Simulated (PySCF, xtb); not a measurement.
C4H4Cl2, SMILES C=C(/C=C\Cl)Cl.

GFN2-xTB (xtb) at its own geometry gives an orbital gap of 3.19 eV and a dipole moment of 2.42 D.

Geometry: ωB97X-D3(BJ)/def2-SVP. The structure was generated by enumeration; whether it is a known compound was not checked. The values are those of a single conformer.

Question: What does PySCF with PBE/def2-TZVP give? (The exact figures need the calculation; the answer reports its results.)

Answer: gap 3.53 eV (levels -5.87 and -2.34 eV), dipole 2.14 D.
